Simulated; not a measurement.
`CO[CH2][ZnH]` → `[CH2]` (triplet) + `C[O][ZnH]` at 700 K and 1 bar (formal loss of a carbene).

Calculated with an electronic-structure code (gas phase, PBE0-D4/def2-TZVP geometries, no zero-point term in ΔE). CBS: MP2 limit from def2 TZ/QZ plus the TZ coupled-cluster correction, frozen cores. This one scheme is used for every species. Triplets are unrestricted, without spin–orbit coupling. Scalar relativity is left out up to krypton. One conformer a species, not always the lowest.

```csv
species,CCSD(T)/CBS energy (Eh),H − E (kJ/mol),S (J/(mol·K))
`CO[CH2][ZnH]`,-1933.21491,264.5,426.3
`[CH2]` (triplet),-39.09499,70.4,226.8
`C[O][ZnH]`,-1893.99751,175.3,372.7
```

H − E and S are ideal-gas, rigid-rotor, harmonic terms from PBE0-D4/def2-TZVP, for one conformer and one mirror image of each species, with the whole ground term of open shells counted as degenerate. 1 Eh = 2625.50 kJ/mol, R = 8.31446 J/(mol·K).

Q: By hand: ΔE, ΔH, ΔS and ΔG.

A: ΔE = (-39.09499) + (-1893.99751) − (-1933.21491) = 0.12241 Eh = 321.4 kJ/mol. Δ(H − E) = 70.4 + 175.3 − 264.5 = -18.8, so ΔH = 302.6 kJ/mol. ΔS = 226.8 + 372.7 − 426.3 = 173.2 J/(mol·K). ΔG = 302.6 − 700 × (173.2)/1000 = 181.4 kJ/mol.

Q: By hand: the equilibrium constant, and the temperature at which ΔG would vanish if ΔH and ΔS stayed fixed.

A: log₁₀ K = −ΔG/(RT ln 10) = -13.5. ΔG = 0 at ΔH/ΔS = 1747 K.

The number of gas molecules changes by +1, which sets the sign of ΔS. A doubt of 5 kJ/mol in ΔE shifts log₁₀ K by 0.4 here. Other conformers and mirror images would add mixing entropy, several J/(mol·K) or more a flexible species. A triplet takes part, so the spin changes. These are equilibria of isolated gas molecules and say nothing of rates. Largest T1 diagnostic: 0.017 (customary marks: 0.02 for closed shells, 0.045 for open ones).

Wall times of runs on species here (3 to 10 atoms): PBE0-D4/def2-TZVP relaxation (3 runs), 2.4 to 25 s each; PBE0-D4/def2-TZVP vibrational analysis (3 runs), 1.9 to 98 s each. They ran on 2 to 4 threads of AMD EPYC 7R13 or Arm Neoverse V2. The hosts were shared, and the program was a development build.
